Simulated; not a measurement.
The numbers below are computed, except where a source is named.
Am III, 93 electrons, occupied as [Rn] 5f7 (the NIST ground configuration). Level of theory: scalar-relativistic Kohn-Sham, r2SCAN, spin-polarised, spherical densities, finite nucleus; open shells are filled with parallel spins first (spin-orbit coupling, left out, can overturn this in heavy ions); meta-GGA in the generalised Kohn-Sham scheme; Fermi nuclear charge, rms radius 5.9048 fm (a radial shooting solver on a logarithmic mesh with Libxc functionals).

Local quantities along the radius. ELF = 1/(1 + alpha^2) is the electron localisation function; alpha = (tau - tau_W)/tau_unif compares the Pauli kinetic energy density with that of the uniform gas (summed over spins); 4 pi r^2 rho is in e/bohr; s = |grad rho|/(2 (3 pi^2)^(1/3) rho^(4/3)) is the reduced gradient. tau is taken from the large components.

r (bohr)	ELF	alpha	4 pi r^2 rho	s
0.00061	1.000	0.01684	13.71	1.212
0.0008201	1.000	0.01882	20.28	1.035
0.001103	1.000	0.02164	29.52	0.8980
0.001482	0.999	0.02581	42.10	0.7963
0.001993	0.999	0.03225	58.49	0.7250
0.002658	0.998	0.04240	77.91	0.6817
0.003574	0.996	0.06051	99.97	0.6619
0.004805	0.991	0.09494	120.8	0.6665
0.00646	0.973	0.1670	135.3	0.6942
0.008686	0.901	0.3315	138.3	0.7353
0.01158	0.679	0.6884	130.5	0.7489
0.01558	0.389	1.253	121.6	0.6362
0.02094	0.363	1.326	129.6	0.3921
0.02815	0.593	0.8289	160.6	0.2812
0.03785	0.745	0.5855	187.5	0.3549
0.05048	0.629	0.7685	176.2	0.4656
0.06788	0.359	1.336	149.9	0.3847
0.09126	0.512	0.9755	166.5	0.1999
0.1227	0.704	0.6478	179.8	0.3251
0.1636	0.435	1.139	132.0	0.4511
0.22	0.402	1.218	117.6	0.1699
0.2958	0.713	0.6347	131.7	0.2770
0.3977	0.511	0.9789	80.31	0.5383
0.5347	0.341	1.389	45.74	0.3442
0.7131	0.647	0.7385	40.55	0.3520
0.9588	0.489	1.023	25.21	0.5246
1.289	0.463	1.076	14.70	0.5054
1.733	0.588	0.8377	8.383	0.6949
2.33	0.401	1.223	2.987	1.290
3.108	0.076	3.492	0.5755	2.761
4.178	0.003	18.63	0.05116	7.174
5.618	0.000	140.5	0.002216	22.39

On this mesh the ELF has minima near r = 0.018, 0.068, 0.19, 0.46, 1.1 bohr, which separate the shells, and maxima near 0.038 (0.74), 0.12 (0.70), 0.30 (0.71), 0.71 (0.65), 1.7 (0.59).

The run behind this needed 0.37 s of wall time on one thread (processor not recorded).
